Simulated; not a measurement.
The numbers below are computed, except where a source is named.
All-electron atom: neutral lanthanum in [Xe] 5d1 6s2.

Code: a radial shooting solver on a logarithmic mesh with Libxc functionals. Model: scalar-relativistic Kohn-Sham, PBE, spin-polarised, spherical densities, point nucleus; open shells are filled with parallel spins first (spin-orbit coupling, left out, can overturn this in heavy ions).

Energy parts (eV):
| part | energy |
|---|---|
| total | -231114.19 |
| kinetic | 244476.14 |
| electron-nucleus | -559316.20 |
| Hartree | 89252.35 |
| exchange-correlation | -5526.47 |

Orbitals (lengths in bohr, moments of r in powers of bohr):
orbital,occ.,eigenvalue (eV),<r^2>,<r>,<r^4>
1s down,1,-38752.55,0.0008536,0.02507,1.917e-06
1s up,1,-38752.55,0.0008536,0.02507,1.917e-06
2s up,1,-6168.979,0.01362,0.1074,0.0003185
2s down,1,-6168.953,0.01362,0.1074,0.0003185
2p up,3,-5528.780,0.01084,0.09425,0.0002326
2p down,3,-5528.760,0.01084,0.09425,0.0002326
3s up,1,-1319.447,0.09291,0.2852,0.01307
3s down,1,-1319.435,0.09291,0.2852,0.01307
3p up,3,-1115.047,0.09296,0.2832,0.01367
3p down,3,-1115.034,0.09296,0.2832,0.01367
3d up,5,-821.4793,0.07971,0.2600,0.01146
3d down,5,-821.4580,0.07971,0.2600,0.01146
4s up,1,-266.4409,0.4826,0.6542,0.3387
4s down,1,-266.4010,0.4827,0.6542,0.3388
4p up,3,-199.9782,0.5459,0.6931,0.4457
4p down,3,-199.9428,0.5459,0.6931,0.4457
4d up,5,-103.8286,0.6832,0.7676,0.7609
4d down,5,-103.7933,0.6830,0.7675,0.7597
5s up,1,-39.0347,2.731,1.560,10.96
5s down,1,-38.7379,2.714,1.555,10.82
5p up,3,-22.5676,3.701,1.807,21.06
5p down,3,-22.1597,3.675,1.801,20.80
6s up,1,-3.8159,21.69,4.380,727.1
6s down,1,-3.5048,22.70,4.476,804.2
5d up,1,-3.3060,10.62,2.973,222.5
5d down,0,-2.8203,11.21,3.040,257.8

The highest occupied level is 5d up at -3.306 eV. Spin moment in Bohr magnetons: 1. For comparison, the ionisation energy in NIST's Atomic Spectra Database is 5.577 eV (measured). In exact Kohn-Sham theory the highest level is minus the ionisation energy, but local and semilocal functionals leave it too shallow, through self-interaction and a potential that decays too fast; potentials with the right tail come closer. Summed over all electrons, <r^2> = 95.29 bohr^2, which gives a Langevin (diamagnetic) susceptibility term of -75.5 x 10^-6 cm^3/mol.

The calculation behind this took 0.27 s of wall time on one thread (processor not recorded).
